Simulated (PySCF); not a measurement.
C2H5O2, SMILES COC=[OH+], charge +1. Atoms are numbered in the order given.

```xyz
9

C      0.3963    -1.4717     0.0000
O     -0.6988    -0.4915     0.0000
C     -0.5336     0.7571     0.0000
O      0.5733     1.3902     0.0000
H      0.9899    -1.3448     0.9168
H     -0.1035    -2.4454     0.0000
H      0.9899    -1.3448    -0.9168
H     -1.4421     1.3768     0.0000
H      1.3941     0.8565     0.0000
```
Charge +1, spin multiplicity 1.

Geometry: B3LYP-D3(BJ)/def2-SVP. The isomer is the one that the SMILES or the coordinates give; other isomers of the formula were not compared. One conformer was computed; it need not be the lowest.

Computed with PBE0/def2-TZVPD (PySCF).

Atomic charges (e):

```json
[
 {"atom": "C1", "meta-Löwdin": "-0.15", "IAO": "[?]"},
 {"atom": "O2", "meta-Löwdin": "-0.17", "IAO": "-0.19"},
 {"atom": "C3", "meta-Löwdin": "0.50", "IAO": "[?]"},
 {"atom": "O4", "meta-Löwdin": "-0.30", "IAO": "-0.33"},
 {"atom": "H5", "meta-Löwdin": "0.16", "IAO": "0.19"},
 {"atom": "H6", "meta-Löwdin": "0.20", "IAO": "0.23"},
 {"atom": "H7", "meta-Löwdin": "0.16", "IAO": "0.19"},
 {"atom": "H8", "meta-Löwdin": "0.21", "IAO": "[?]"},
 {"atom": "H9", "meta-Löwdin": "0.40", "IAO": "0.43"}
]
```

What belongs in the gaps? (The exact figures need the calculation; the answer reports its results.)


- C1, IAO: -0.25
- C3, IAO: 0.48
- H8, IAO: 0.25
